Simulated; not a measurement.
A set of 12 reactions (ligand exchange), with CCSD(T)/CBS values in kJ/mol:

```json
{"reaction": "`CBP` + CH₃NH₂ → `CNP` + `BC`", "ΔE": "55.8"}
{"reaction": "`[Cl][In]([Cl])[Cl]` + H–F → `[F][In]([Cl])[Cl]` + HCl", "ΔE": "63.3"}
{"reaction": "`N[SiH2]C(O)F` + `[NH2][GeH2][NH2]` → `N[SiH2][NH][GeH2][NH2]` + `OCF`", "ΔE": "-95.6"}
{"reaction": "`BC(=C)CI` + CH₃OH → `BOC` + `C=CCI`", "ΔE": "-126.9"}
{"reaction": "`O[SiH2][O][GeH2][OH]` + `C[SeH]` → `C[Se][GeH2][OH]` + `O[SiH2]O`", "ΔE": "-12.5"}
{"reaction": "`BNC` + `O[Si](O)(O)O` → `BO[Si](O)(O)O` + CH₃NH₂", "ΔE": "28.7"}
{"reaction": "`CC[O][AlH2]` + `[SH][SnH3]` → `[AlH2][S][SnH3]` + `CCO`", "ΔE": "6.6"}
{"reaction": "`BOC(F)Cl` + `[SiH3]S` → `BS[SiH3]` + `OC(F)Cl`", "ΔE": "31.5"}
{"reaction": "`[CH3][AlH][BH]S` + H₂Te → `[CH3][AlH][TeH]` + `BS`", "ΔE": "-154.7"}
{"reaction": "`CB(Cl)[SiH2]O` + `[SiH3]N[SiH3]` → `CB(Cl)N([SiH3])[SiH3]` + `O[SiH3]`", "ΔE": "-137.0"}
{"reaction": "`C=N[SiH](N)Cl` + `N[SiH](F)S` → `N[Si@H](F)S[Si@@H](N)Cl` + `C=N`", "ΔE": "-16.0"}
{"reaction": "`BN[SiH2]OC` + `O=C[SeH]` → `B[Se]C=O` + `CO[SiH2]N`", "ΔE": "37.6"}
```

Gas-phase electronic energies from the program, PBE0-D4/def2-TZVP geometries. CCSD(T)/CBS adds triple-zeta CCSD(T) − MP2 to the extrapolated MP2 energy (def2 sets, frozen cores). This one scheme is used for every species. DFT in def2-TZVPP. B3LYP here is the variant with VWN-RPA as its local correlation; programs differ in this. def2 core potentials past Kr. For Ge, I, In, Se, Sn, Te outer-core shells are correlated without core-valence functions, which leaves a few kJ/mol of doubt a bond. Scalar relativity is left out up to krypton. One conformer a species, not always the lowest.

**Question.** Give the mean, mean absolute and largest difference (level minus CCSD(T)/CBS, kJ/mol) for: r2SCAN-D4, PBE0-D4, B3LYP-D4, ωB97X-V, ωB97M-V, B2PLYP, PBE, PBE0, B3LYP, HF/def2-TZVPP, CCSD(T)/def2-TZVPP, HF/def2-QZVPP, MP2/def2-QZVPP, MP2/CBS(def2). (Estimate.)

**Answer.** The program gave:
```tsv
level	mean	mean absolute	largest
r2SCAN-D4	0.8	4.3	7.7
PBE0-D4	0.7	5.1	-8.5
B3LYP-D4	1.7	4.3	10.4
ωB97X-V	1.5	4.4	-7.8
ωB97M-V	0.6	3.5	7.1
B2PLYP	1.8	4.6	10.3
PBE	2.9	8.9	18.6
PBE0	1.9	5.3	13.0
B3LYP	3.8	7.7	14.2
HF/def2-TZVPP	1.7	12.6	-18.9
CCSD(T)/def2-TZVPP	1.2	2.3	5.3
HF/def2-QZVPP	1.9	13.3	21.0
MP2/def2-QZVPP	-2.2	3.6	-11.4
MP2/CBS(def2)	-2.8	4.4	-13.6
```

The largest T1 diagnostic in the set is 0.016, for `B[Se]C=O` (customary mark 0.02).

CCSD(T)/CBS is a level of theory with its own doubt, and the functionals carry their triple-zeta basis error, so these figures describe this set and don't rank the functionals.

Wall-clock times of runs on species here (2 to 15 atoms): PBE0-D4/def2-TZVPP single point (47 runs), 0.15 to 25 s each on 2 to 4 threads, plus one NVIDIA H100 GPU for 3 of the runs; B97M-V/def2-TZVPP single point (37 runs), 0.45 to 23 s each on 2 to 4 threads, plus one NVIDIA H100 GPU for one of the runs; CCSD(T)/def2-QZVPP single point (11 runs), 0.75 to 87 s each on 2 threads, plus one NVIDIA H100 GPU for 5 of the runs; PBE0-D4/def2-TZVP vibrational analysis (37 runs), 1.2 s to 5.3 min each on 2 to 4 threads, plus one NVIDIA H100 GPU for one of the runs. They ran on various AMD EPYC, Arm Neoverse and Intel Xeon processors (where recorded). Some hosts and some GPUs were shared with other jobs. The program was a development build.
